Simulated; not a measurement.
Reactions of CH$_{5}$FGeO, SMILES `[CH3][GeH]([OH])[F]`.

Program: an electronic-structure code. Geometries: PBE0-D4/def2-TZVP. ΔE: electronic, gas phase. CBS: MP2 limit from def2 TZ/QZ plus the TZ coupled-cluster correction, frozen cores. This one scheme is used for every species. DFT in def2-TZVPP. B3LYP here is the variant with VWN-RPA as its local correlation; programs differ in this. Elements past krypton have def2 core potentials. For Br, Ge, Te outer-core shells are correlated without core-valence functions, which leaves a few kJ/mol of doubt a bond. Scalar relativity is left out up to krypton. One conformer a species, not always the lowest.

| reaction | r2SCAN-D4 (kJ/mol) | B2PLYP (kJ/mol) | MP2/CBS(def2) (kJ/mol) | B3LYP-D4 (kJ/mol) |
| --- | --- | --- | --- | --- |
| `[CH3][GeH]([OH])[F]` + HBr → `[CH3][GeH]([F])[Br]` + H₂O | -44 | -40 | -49 | -44 |
| `[CH3][GeH]([OH])[F]` + `CN[Si](N)(F)F` → `[CH3][Ge]([OH])([F])[F]` + `CN[SiH](N)F` | 80 | 78 | 81 | 80 |
| `[CH3][GeH]([OH])[F]` + HCl → `[CH3][GeH]([OH])[Cl]` + H–F | -4 | -1 | -14 | -4 |
| `[CH3][GeH]([OH])[F]` + `N=C=O` → `[CH3][GeH]([F])[N]=C=O` + H₂O | -6 | -9 | -17 | -9 |
| `[CH3][GeH]([OH])[F]` + `C[B](F)[AlH2]` → `[CH3][Ge]([CH3])([OH])[F]` + `F[BH][AlH2]` | 18 | 14 | 9 | 15 |
| `[CH3][GeH]([OH])[F]` + H₂O → `[OH][GeH]([OH])[F]` + CH₄ | -56 | -58 | -47 | -55 |
| `[CH3][GeH]([OH])[F]` + CH₃OH → `COC` + `[OH][GeH2][F]` | 83 | 82 | 96 | 79 |
| `[CH3][GeH]([OH])[F]` + `[CH3][AlH][S][SiH3]` → `[OH][GeH]([F])[S][SiH3]` + `[CH3][AlH][CH3]` | 73 | 74 | 79 | 71 |
| `[CH3][GeH]([OH])[F]` + `O[SiH](F)[TeH]` → `C[Te][SiH](O)F` + `[OH][GeH2][F]` | 48 | 47 | 43 | 44 |
| `[CH3][GeH]([OH])[F]` + `BCC#CF` → `[BH2][GeH]([CH3])[F]` + `OCC#CF` | 161 | 163 | 173 | 156 |

Problem. Give the CCSD(T)/CBS values in the same order. (Estimate.)

Solution. The program gave: -45, 82, -9, -14, 10, -47, 90, 78, 45, 161 kJ/mol.

Largest T1 diagnostic: 0.018, for `N=C=O`.

Wall times of runs on species here (2 to 12 atoms): PBE0-D4/def2-TZVPP single point (28 runs), 0.15 to 6 s each on 2 to 4 threads; PBE0-D4/def2-TZVP vibrational analysis (23 runs), 0.8 s to 3.3 min each on 2 to 4 threads, plus one NVIDIA H100 GPU for one of the runs. They ran on various AMD EPYC, Arm Neoverse and Intel Xeon processors (where recorded). Some hosts and some GPUs were shared with other jobs. The program was a development build.
